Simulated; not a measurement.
Values are calculated unless marked as measured or tabulated.
Polarisabilities and homonuclear dispersion coefficients (atomic units). Level of theory: scalar-relativistic Kohn-Sham, LB94 model potential, spin-unpolarised, spherical densities, finite nucleus; Fermi nuclear charge, rms radius of each element as measured or else 0.836 A^(1/3) + 0.57 fm (a radial shooting solver on a logarithmic mesh with Libxc functionals). Response by self-consistent Sternheimer equations with the Hartree and adiabatic LDA kernel, the relativistic mass of each level held fixed and spin-orbit coupling left out. "Uncoupled" leaves out the induced potential. Quadrupole and octupole values are given only where no p, d or f shell is open.

\begin{tabular}{lrrrrrrr}
species & configuration & alpha1 (bohr^3) & alpha1, uncoupled & alpha2 (bohr^5) & alpha3 (bohr^7) & C6 & C8 \\ \hline
Mg+ & [Ne] 3s1 & 23.70 & 29.55 & 123.3 & 1220 & 86.02 & 2841 \\
Al2+ & [Ne] 3s1 & 10.42 & 13.17 & 30.71 & 172.2 & 24.49 & 472.3 \\
Si3+ & [Ne] 3s1 & 5.658 & 7.189 & 10.89 & 39.82 & 9.511 & 122.5 \\
P4+ & [Ne] 3s1 & 3.458 & 4.400 & 4.713 & 12.15 & 4.401 & 40.80 \\
S5+ & [Ne] 3s1 & 2.282 & 2.902 & 2.319 & 4.440 & 2.284 & 16.01 \\
Cl6+ & [Ne] 3s1 & 1.589 & 2.019 & 1.251 & 1.845 & 1.286 & 7.063 \\
Ar7+ & [Ne] 3s1 & 1.153 & 1.462 & 0.7229 & 0.8446 & 0.7708 & 3.404 \\
K8+ & [Ne] 3s1 & 0.8635 & 1.093 & 0.4410 & 0.4171 & 0.4851 & 1.759 \\
\end{tabular}

Timing: 8 timed runs behind this took 0.14 to 0.16 s of wall time each (median 0.15 s), on one thread (processor not recorded).
